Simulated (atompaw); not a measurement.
# Plane-wave convergence, PAW (atompaw) potential for francium

atompaw 4.2.0.5 input, output lines left out:

```
Fr 87
GGA-PBE scalarrelativistic loggrid 2001 logderivrange -2 5 176
7 7 6 4 0 0
7 0 0.5
7 1 0
6 2 0
0 0 0
c
c
c
c
c
c
v
c
c
c
c
c
v
c
c
c
v
c
2
3.00 2.25 2.90 2.75
y
1.9
n
y
4.95
n
y
0.8
n
custom rrkj vanderbiltortho besselshape
bessel
3.00
3.00
3.00
3.00
3.00
3.00
```

The pseudo-atom Hamiltonian at the reference potential is diagonalised in spherical Bessel functions j_l(qr) that vanish at 20 bohr, with q² up to the cutoff. All-electron valence levels (Ry): 7s -0.2944, 7p -0.1474, 6d -0.1465.

Q: How do the lowest levels (Ry) of each channel move with the cutoff, and are there ghosts?

A:

```json
{"cutoff (Ry)": "8", "s #1": "-1.6725", "s #2": "-0.2916", "p #1": "-1.0748", "p #2": "-0.1456", "d #1": "-0.1459", "f #1": "0.0067", "f #2": "0.1113", "Σ f·Δε (mRy)": "1.4"}
{"cutoff (Ry)": "10", "s #1": "-1.7134", "s #2": "-0.2940", "p #1": "-1.0967", "p #2": "-0.1469", "d #1": "-0.1463", "f #1": "0.0067", "f #2": "0.1113", "Σ f·Δε (mRy)": "0.2"}
{"cutoff (Ry)": "12", "s #1": "-1.7150", "s #2": "-0.2943", "p #1": "-1.1026", "p #2": "-0.1472", "d #1": "-0.1464", "f #1": "0.0067", "f #2": "0.1113", "Σ f·Δε (mRy)": "0.0"}
{"cutoff (Ry)": "15", "s #1": "-1.7159", "s #2": "-0.2944", "p #1": "-1.1033", "p #2": "-0.1473", "d #1": "-0.1464", "f #1": "0.0067", "f #2": "0.1113", "Σ f·Δε (mRy)": "0.0"}
{"cutoff (Ry)": "400", "s #1": "-1.7173", "s #2": "-0.2944", "p #1": "-1.1037", "p #2": "-0.1473", "d #1": "-0.1464", "f #1": "0.0067", "f #2": "0.1113", "Σ f·Δε (mRy)": "0.0"}
```

Result: ghost states, extra bound levels that the all-electron valence spectrum of the same l lacks: s at -23.4 eV, p at -15.0 eV (a true bound ghost makes a file unfit for plane-wave use); 10 mRy is reached at 8 Ry and 1 mRy at 10 Ry.

The atompaw run behind this needed 8.1 s of wall time on one thread (processor not recorded).
